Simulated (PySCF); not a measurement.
Finite-field polarisability of Ge⁺ (germanium, charge +1)

[Ar] 3d10 4s2 4p1, 2P determinant. Computed with PySCF 2.14 in aug-cc-pVQZ-PP with ECP10MDF, with scalar relativity through the core potential. Frozen: 3s2 3p6 3d10. Energy changes in a uniform field (μhartree):

```tsv
axis	F (au)	HF	MP2	CCSD	CCSD(T)
x	0.0033	-102.449	-100.838	-99.791	-99.801
x	0.0066	-409.904	-403.466	-399.270	-399.314
y	0.003	-98.397	-96.834	-96.197	-96.217
y	0.006	-393.946	-387.692	-385.137	-385.218
```

By symmetry the remaining axis equals x.

(1) Derive α along x at CCSD(T) from the two fields.

(2) And the mean polarisability at each level?

## Answers

(1) With ΔE = −αF²/2 − γF⁴/24, α = −(16 ΔE(F) − ΔE(2F))/(6F²) = 18.33 bohr³.

(2) The components xx, yy, zz at CCSD(T) are 18.33, 21.38, 18.33, the third axis being equal by symmetry to one of the two computed. Means: HF 19.83, MP2 19.52, CCSD 19.34, CCSD(T) 19.34 bohr³.

Cost: the PySCF run behind this took 63 s of wall time on one thread of Arm Neoverse V2. The host was shared with other jobs, which can slow a run. Work shared with other runs, such as the integrals, isn't counted.
